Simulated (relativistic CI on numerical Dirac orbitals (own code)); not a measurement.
## Line list: Forbidden lines, Rn⁶⁶⁺

Method of calculation: Dirac-Coulomb-Breit CI, separate exchange-only KLI orbitals for each configuration, model QED (radiative potential, 1s self-energy scaled to tabulated hydrogen-like ionisation energies), unscaled Slater integrals (own radial code, finite nucleus).

Configurations in the expansion (outside the closed core [Ne]): 3s²3p⁶3d², 3s²3p⁵3d³, 3s3p⁶3d³, 3s²3p⁶3d4s, 3s²3p⁶3d4p, 3s²3p⁶3d4d, 3s²3p⁵3d²4s, 3s²3p⁶3d4f, 3s²3p⁵3d²4p, 3s²3p⁵3d²4d, 3p⁶3d⁴, 3p⁵3d⁵, 3p⁵3d⁴4s, 3p⁶3d³4s, 3p⁵3d³4s². Double excitations out of closed p, d and f shells are left out; levels of such configurations are missing from the list, as are those of other unlisted configurations, and high levels can miss mixing partners. These lack a partner that the ground configuration has and come out too high: 3s²3p⁵3d²4p, 3s²3p⁵3d²4d.

| λ vac (Å) | Lower | Upper | Type | A (s⁻¹) | log gf |
| --- | --- | --- | --- | --- | --- |
| 8.2402 | 3s3p⁶3d³ ³D2 [100] | 3p⁶3d⁴ ³F4 [160] | E2 | 2.85e+09 | -3.58 |
| 8.2579 | 3s3p⁶3d³ ⁵F1 [97] | 3p⁶3d⁴ ⁵D1 [159] | E2 | 3.32e+09 | -3.99 |
| 9.1074 | 3s3p⁶3d³ ⁵F3 [116] | 3p⁶3d⁴ ⁵D1 [159] | E2 | 2.83e+09 | -3.98 |
| 9.1307 | 3s3p⁶3d³ ³G5 [121] | 3p⁶3d⁴ ³F4 [160] | E2 | 2.11e+09 | -3.62 |
| 9.1794 | 3s3p⁶3d³ ³D2 [100] | 3p⁶3d⁴ ³P0 [158] | E2 | 7.51e+09 | -4.02 |
| 9.2053 | 3s3p⁶3d³ ³G3 [124] | 3p⁶3d⁴ ³F4 [160] | E2 | 9.48e+08 | -3.97 |
| 9.2145 | 3s3p⁶3d³ ¹G4 [125] | 3p⁶3d⁴ ³F4 [160] | E2 | 1.63e+09 | -3.73 |
| 17.282 | 3s²3p⁵3d³ ³H°6 [70] | 3s²3p⁵3d³ ³G°5 [123] | M1 | 1.89e+09 | -3.03 |
| 17.295 | 3s²3p⁵3d³ ³D°3 [73] | 3s²3p⁵3d³ ³F°2 [129] | M1 | 1.41e+09 | -3.50 |
| 17.372 | 3s²3p⁵3d³ ³I°7 [40] | 3s²3p⁵3d³ ³I°6 [105] | M1 | 1.82e+09 | -2.97 |
| 17.463 | 3s²3p⁵3d³ ⁵G°6 [39] | 3s²3p⁵3d³ ³G°5 [99] | M1 | 1.46e+09 | -3.13 |
| 17.473 | 3s²3p⁵3d³ ³F°4 [75] | 3s²3p⁵3d³ ³F°3 [132] | M1 | 1.86e+09 | -3.22 |
| 17.549 | 3s²3p⁵3d³ ⁵G°5 [37] | 3s²3p⁵3d³ ⁵G°4 [96] | M1 | 7.22e+08 | -3.52 |
| 17.596 | 3s²3p⁵3d³ ³P°1 [44] | 3s²3p⁵3d³ ³P°0 [102] | M1 | 6.03e+08 | -4.55 |
| 17.602 | 3s²3p⁵3d³ ³G°5 [71] | 3s²3p⁵3d³ ³G°5 [123] | M1 | 9.48e+08 | -3.31 |
| 17.609 | 3s²3p⁵3d³ ³D°2 [45] | 3s²3p⁵3d³ ³P°0 [102] | E2 | 1.30e+08 | -5.22 |
| 17.705 | 3s²3p⁵3d³ ³G°5 [42] | 3s²3p⁵3d³ ³G°5 [99] | M1 | 4.07e+08 | -3.68 |
| 17.761 | 3s²3p⁵3d³ ³H°6 [48] | 3s²3p⁵3d³ ³I°6 [105] | M1 | 9.36e+08 | -3.24 |
| 17.778 | 3s²3p⁵3d³ ³D°2 [74] | 3s²3p⁵3d³ ³F°2 [129] | M1 | 6.87e+08 | -3.79 |
| 17.907 | 3s²3p⁵3d³ ³G°5 [42] | 3s²3p⁵3d³ ⁵G°4 [96] | M1 | 7.02e+08 | -3.52 |
| 17.989 | 3s²3p⁵3d³ ³D°1 [51] | 3s²3p⁵3d³ ³P°0 [102] | M1 | 1.29e+09 | -4.20 |
| 18.043 | 3s²3p⁵3d³ ³F°4 [47] | 3s²3p⁵3d³ ³G°5 [99] | M1 | 1.57e+08 | -4.07 |
| 18.069 | 3s²3p⁵3d³ ³H°6 [48] | 3s²3p⁵3d³ ³G°5 [99] | M1 | 1.68e+08 | -4.04 |
| 18.457 | 3s²3p⁵3d³ ³D°3 [78] | 3s²3p⁵3d³ ³F°2 [129] | M1 | 2.92e+08 | -4.13 |
| 18.570 | 3s²3p⁵3d³ ¹H°5 [58] | 3s²3p⁵3d³ ³I°6 [105] | M1 | 2.96e+08 | -3.70 |
| 18.787 | 3s²3p⁵3d³ ³D°3 [79] | 3s²3p⁵3d³ ³F°2 [129] | M1 | 4.88e+08 | -3.89 |
| 18.907 | 3s²3p⁵3d³ ¹H°5 [58] | 3s²3p⁵3d³ ³G°5 [99] | M1 | 3.87e+08 | -3.64 |
| 19.064 | 3s²3p⁵3d³ ³F°4 [77] | 3s²3p⁵3d³ ³F°4 [120] | M1 | 9.92e+08 | -3.31 |
| 19.201 | 3s²3p⁵3d³ ³S°1 [63] | 3s²3p⁵3d³ ³P°0 [102] | M1 | 9.43e+08 | -4.28 |
| 19.473 | 3s²3p⁵3d³ ¹G°4 [65] | 3s²3p⁵3d³ ³G°5 [99] | M1 | 2.60e+08 | -3.79 |
| 68.716 | 3s²3p⁶3d² ³P1 [6] | 3s²3p⁶3d² ¹S0 [13] | M1 | 5.51e+07 | -4.41 |
| 73.073 | 3s²3p⁶3d² ³F3 [3] | 3s²3p⁶3d² ¹D2 [8] | M1 | 5.71e+06 | -4.64 |
| 76.674 | 3s²3p⁶3d² ³F2 [1] | 3s²3p⁶3d² ³P2 [4] | M1 | 1.45e+07 | -4.19 |
| 78.176 | 3s²3p⁶3d² ³F3 [3] | 3s²3p⁶3d² ³F4 [7] | M1 | 3.08e+07 | -3.59 |
| 79.089 | 3s²3p⁶3d² ³P2 [4] | 3s²3p⁶3d² ¹D2 [8] | M1 | 2.52e+07 | -3.93 |
| 79.354 | 3s²3p⁵3d³ ⁵G°5 [37] | 3s²3p⁵3d³ ³H°6 [70] | M1 | 2.39e+07 | -3.53 |
| 81.094 | 3s²3p⁵3d³ ³H°6 [19] | 3s²3p⁵3d³ ³I°7 [40] | M1 | 1.11e+07 | -3.79 |
| 81.657 | 3s²3p⁵3d³ ⁵G°6 [39] | 3s²3p⁵3d³ ³H°6 [70] | M1 | 2.32e+07 | -3.52 |
| 82.582 | 3s²3p⁶3d² ³P1 [6] | 3s²3p⁶3d² ¹D2 [8] | M1 | 1.09e+07 | -4.25 |
| 83.324 | 3s²3p⁶3d² ³F2 [1] | 3s²3p⁶3d² ³F3 [3] | M1 | 3.09e+07 | -3.65 |
| 83.355 | 3s²3p⁵3d³ ¹H°5 [28] | 3s²3p⁵3d³ ³H°6 [48] | M1 | 7.27e+06 | -4.01 |
| 85.691 | 3s²3p⁵3d³ ³H°6 [19] | 3s²3p⁵3d³ ⁵G°6 [39] | M1 | 1.92e+07 | -3.56 |
| 85.832 | 3s²3p⁵3d³ ³G°5 [20] | 3s²3p⁵3d³ ⁵G°6 [39] | M1 | 6.14e+06 | -4.05 |
| 87.575 | 3s²3p⁶3d² ¹G4 [5] | 3s²3p⁶3d² ³F4 [7] | M1 | 9.42e+06 | -4.01 |
| 89.772 | 3s²3p⁶3d² ³P0 [2] | 3s²3p⁶3d² ³P1 [6] | M1 | 1.62e+07 | -4.23 |

Terms are leading LS components. Brackets give the number of a level in order of energy, since labels repeat. The list gives strong lines, with weight on those to low levels, among the lowest 200 of 1699 levels, so that lines to higher ones, which can be the strongest, are missing. Levels whose partners in the same complex of configurations lie outside the list can be far off, and so can their lines. Rates are taken at the computed energies, electric ones in the length gauge.

At this charge energies of transitions that change n are usually good to better than 1 %, and those within a shell (Δn = 0) to a few per cent.

LS names give the leading component of a level, which can be under half, so a name can repeat, a term be missing and a line seem to break the LS rules.

Run time: the calculation behind this took 0.9 s (wall time) on one thread of Intel Xeon 6975P-C (Granite Rapids). The host was shared with other jobs, which can slow a run.
